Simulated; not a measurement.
All-electron atom: Hs in [Rn] 5f14 6d(3/2: 4, 5/2: 1) 7s2 7p(1/2: 1, 3/2: 0) (not the ground configuration). All-electron calculation, Dirac Kohn-Sham, PBE, spin-unpolarised, spherical densities, finite nucleus; Fermi nuclear charge, rms radius 5.97 fm (estimated from 0.836 A^(1/3) + 0.57 fm). Program: a radial shooting solver on a logarithmic mesh with Libxc functionals.

X-ray form factor f0, the Fourier transform of the density (f0(0) = 108):

sin(theta)/lambda (1/angstrom)  f0 (electrons)
0.05                                   106.440
0.1                                    102.525
0.15                                    97.580
0.2                                     92.447
0.25                                    87.454
0.3                                     82.695
0.4                                     73.956
0.5                                     66.344
0.6                                     59.881
0.8                                     49.916
1                                       42.796
1.25                                    36.314
1.5                                     31.311
2                                       23.475

The calculation behind this took 0.25 s (wall time) on one thread (processor not recorded).
